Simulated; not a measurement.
Reactions of `N[SiH]1C=C([SiH3])O1`.

Computed with an electronic-structure code on PBE0-D4/def2-TZVP structures; ΔE is electronic, products minus reactants. CCSD(T)/CBS is the MP2 limit (def2-TZVPP, def2-QZVPP) plus CCSD(T) − MP2 in def2-TZVPP, frozen cores. This one scheme is used for every species, atoms too. For atomizations the MP2-based limit and the directly extrapolated one differ by several kJ/mol either way, and by 10 to 25 for some Ge, Se and Sn compounds, so smaller differences from it don't rank the levels. DFT in def2-TZVPP. No spin–orbit coupling; open shells (•) take unrestricted orbitals. Spin–orbit coupling would lower the free atoms: a little for C, O, Si. Bonds to Se are less sure, by a few kJ/mol each and by 10 to 20 or more in all where they break to atoms, as the def2 sets lack core-valence functions. Scalar relativity is left out up to krypton. Each species was taken in one conformer, which may not be the lowest.

```tsv
reaction	MP2/CBS(def2) (kJ/mol)	PBE0-D4 (kJ/mol)	HF/CBS(def2) (kJ/mol)	ωB97X-V (kJ/mol)	CCSD(T)/CBS(def2) (kJ/mol)
`N[SiH]1C=C([SiH3])O1` + H₂ → `[SiH3]C1=C[SiH2]O1` + NH₃	67	58	46	59	60
`N[SiH]1C=C([SiH3])O1` → `[SiH3][SiH]1N=CCO1`	26	0	-6	0	12
`N[SiH]1C=C([SiH3])O1` → `C[SiH]1N=C[SiH2]O1`	-201	-193	-219	-200	-203
`N[SiH]1C=C([SiH3])O1` → 2 C• + 7 H• + N• + O• + 2 Si•	4985	4887	3488	4921	4896
`N[SiH]1C=C([SiH3])O1` + `C1O[SiH2][Se]1` → `[SiH3]C1=C[SiH2]O1` + `N[SiH]1OC[Se]1`	-8	-7	-4	-6	-7
```

Largest T1 diagnostic: 0.014, for `[SiH3]C1=C[SiH2]O1`.

Wall times of runs on species here (2 to 13 atoms): PBE0-D4/def2-TZVPP single point (8 runs), 0.05 to 15 s each on 2 to 4 threads, plus one NVIDIA H100 GPU for 3 of the runs; PBE0-D4/def2-TZVP relaxation (8 runs), 0.15 to 47 s each on 2 to 4 threads, plus one NVIDIA H100 GPU for 3 of the runs. They ran on AMD EPYC 7R13 or Arm Neoverse V1 (where recorded). Some hosts and some GPUs were shared, so the times are rough. The program was a development build.
